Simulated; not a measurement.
`C[C@@]12[C@H]3[C@H]4[C@H]5[C@@H]1[Zr]45321678([OH])([OH])[C@@H]2[C@H]1[C@H]6[C@@]7(C)[C@@H]28`. The species carries charge 0 and has multiplicity 1. Zr takes the def2 core potential. Geometry: relaxed with PBE0-D4/def2-TZVP. It is one conformer, not always the lowest.

```xyz
31

C    -3.492   -0.037   -0.843
C    -2.493   -0.693    0.046
C    -1.717   -1.834   -0.274
C    -0.906   -2.153    0.829
C    -1.151   -1.196    1.840
C    -2.137   -0.310    1.354
Zr   -0.017    0.049   -0.026
O    -0.213    1.893    0.720
O    -0.582    0.316   -1.924
C     2.057   -1.036    0.920
C     2.052   -1.307   -0.468
C     2.277   -0.085   -1.139
C     2.402    0.945   -0.186
C     2.643    2.391   -0.451
C     2.255    0.346    1.089
H    -3.835    0.909   -0.420
H    -4.368   -0.677   -0.980
H    -3.055    0.163   -1.823
H    -1.730   -2.348   -1.224
H    -0.213   -2.979    0.889
H    -0.683   -1.156    2.813
H    -2.543    0.534    1.893
H    -1.062    2.300    0.889
H    -0.045    0.779   -2.567
H     1.923   -1.759    1.710
H     1.916   -2.273   -0.932
H     2.332    0.041   -2.211
H     3.646    2.683   -0.126
H     1.916    3.002    0.087
H     2.561    2.616   -1.516
H     2.264    0.877    2.030
```

Q: What is the dipole moment at ωB97M-V/def2-TZVPP? (An estimate is asked.)

A: Computed: 0.61 D, with components (0.18, -0.51, 0.28) D in this frame, pointing from negative to positive charge.

Q: And with PBE, r2SCAN, B3LYP? (Estimate.)

A: Computed: PBE 0.37 D, r2SCAN 0.41 D, B3LYP 0.56 D.

Q: Give the Mulliken charges with ωB97M-V, B3LYP, PBE in def2-TZVPP. (An estimate is asked.)

A: Computed: 
```csv
atom,ωB97M-V,B3LYP,PBE
C1,-0.32,-0.28,-0.26
C2,0.02,0.07,0.08
C3,-0.04,-0.10,-0.06
C4,-0.19,-0.18,-0.17
C5,-0.13,-0.15,-0.11
C6,-0.16,-0.16,-0.15
Zr7,0.43,0.62,0.35
O8,-0.41,-0.46,-0.39
O9,-0.41,-0.46,-0.39
C10,-0.19,-0.18,-0.17
C11,-0.13,-0.15,-0.11
C12,-0.16,-0.16,-0.15
C13,0.02,0.07,0.07
C14,-0.32,-0.28,-0.26
C15,-0.04,-0.10,-0.06
H16,0.09,0.07,0.07
H17,0.12,0.10,0.09
H18,0.14,0.11,0.11
H19,0.14,0.13,0.12
H20,0.13,0.13,0.12
H21,0.13,0.13,0.12
H22,0.12,0.12,0.11
H23,0.14,0.15,0.16
H24,0.14,0.15,0.16
H25,0.13,0.13,0.12
H26,0.13,0.13,0.12
H27,0.12,0.12,0.11
H28,0.12,0.10,0.09
H29,0.14,0.11,0.11
H30,0.09,0.07,0.07
H31,0.14,0.13,0.12
```

B3LYP here is the variant with VWN-RPA as its local correlation; programs differ in this.

Wall times of runs on this molecule (31 atoms): PBE0-D4/def2-TZVPP single point, 2.9 s; B97M-V/def2-TZVPP single point, 4.4 s; wB97M-V/def2-TZVPP single point, 6 s; PBE0-D4/def2-TZVP relaxation, 39 s. They ran on one NVIDIA H100 GPU, with 11 threads (processor not recorded). The program was a development build.
